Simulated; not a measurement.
Reaction (cleavage of the Si–Sb bond): `C[CH2][SbH][SiH3]` + CH₃SH → `CS[SiH3]` + `C[CH2][SbH2]`

Computed with an electronic-structure code on PBE0-D4/def2-TZVP structures; ΔE is electronic, products minus reactants. CCSD(T)/CBS is the MP2 limit (def2-TZVPP, def2-QZVPP) plus CCSD(T) − MP2 in def2-TZVPP, frozen cores. This one scheme is used for every species. DFT in def2-TZVPP. B3LYP here is the variant with VWN-RPA as its local correlation; programs differ in this. HSE06 is defined as in plane-wave codes. def2 core potentials past Kr. For Sb outer-core shells are correlated without core-valence functions, which leaves a few kJ/mol of doubt a bond. One conformer a species, not always the lowest.

```
             level  ΔE (kJ/mol)  difference from CCSD(T)/CBS
       LDA (SPW92)        -20.6                         -0.5
            PBE-D4        -17.9                          2.2
         revPBE-D4        -20.3                         -0.2
           BLYP-D4        -21.1                         -1.0
         r2SCAN-D4        -23.6                         -3.5
            B97M-V        -32.3                        -12.2
           PBE0-D4        -19.0                          1.1
          B3LYP-D4        -21.6                         -1.5
        r2SCANh-D4        -23.3                         -3.2
        r2SCAN0-D4        -22.9                         -2.8
          BHLYP-D4        -22.8                         -2.7
      CAM-B3LYP-D4        -24.6                         -4.5
           ωB97M-V        -25.2                         -5.1
            B2PLYP        -23.3                         -3.2
          PBE-QIDH        -22.1                         -2.0
               PBE        -18.3                          1.8
            revPBE        -17.5                          2.6
              BLYP        -20.9                         -0.8
            r2SCAN        -23.9                         -3.8
              PBE0        -19.6                          0.5
             B3LYP        -22.2                         -2.1
           r2SCANh        -23.6                         -3.5
           r2SCAN0        -23.4                         -3.3
             HSE06        -19.5                          0.6
             BHLYP        -25.2                         -5.1
         CAM-B3LYP        -25.5                         -5.4
RPA@PBE/def2-TZVPP        -22.6                         -2.5
       HF/def2-SVP        -22.5                         -2.4
      MP2/def2-SVP        -20.1                          0.0
     CCSD/def2-SVP        -18.3                          1.8
  CCSD(T)/def2-SVP        -18.2                          1.9
     HF/def2-TZVPP        -28.1                         -8.0
    MP2/def2-TZVPP        -23.0                         -2.9
SCS-MP2/def2-TZVPP        -24.6                         -4.5
   CCSD/def2-TZVPP        -23.0                         -2.9
CCSD(T)/def2-TZVPP        -22.6                         -2.5
    MP2/def2-QZVPP        -21.6                         -1.5
      HF/CBS(def2)        -28.2                         -8.1
     MP2/CBS(def2)        -20.5                         -0.4
    CCSD/CBS(def2)        -20.5                         -0.4
       CCSD(T)/CBS        -20.1                            0
```

Largest T1 diagnostic among the species: 0.012.

In def2-TZVPP, CCSD(T) changes the Hartree–Fock value by +5.5 kJ/mol (the triples alone add +0.3 kJ/mol) and MP2 changes it by +5.1 kJ/mol. Leaving LDA and LC-ωPBE aside and taking each functional with its dispersion term where it has one, the values spread over 14.5 kJ/mol, from B97M-V to PBE-D4.

CCSD(T)/CBS has its own doubt, a few kJ/mol and more with outer-core shells, so smaller differences from it don't rank the levels.

Wall-clock times of runs on species here (6 to 13 atoms): LC-wPBE/def2-TZVPP single point (3 runs), 0.4 to 2.6 s each on 4 threads; PBE0-D4/def2-TZVPP single point (4 runs), 0.35 to 3.9 s each on 2 to 4 threads; B3LYP-D4/def2-TZVPP single point (4 runs), 0.5 to 6.5 s each on 2 to 4 threads; CCSD(T)/def2-SVP single point (4 runs), 0.2 to 7.5 s each on 2 to 4 threads; CCSD(T)/def2-QZVPP single point, 14 s on 4 threads; PBE0-D4/def2-TZVP vibrational analysis (4 runs), 7.5 s to 3.1 min each on 2 to 4 threads. They ran on Arm Neoverse V2 or Intel Xeon 6975P-C (where recorded). Some hosts were shared, and the program was a development build.
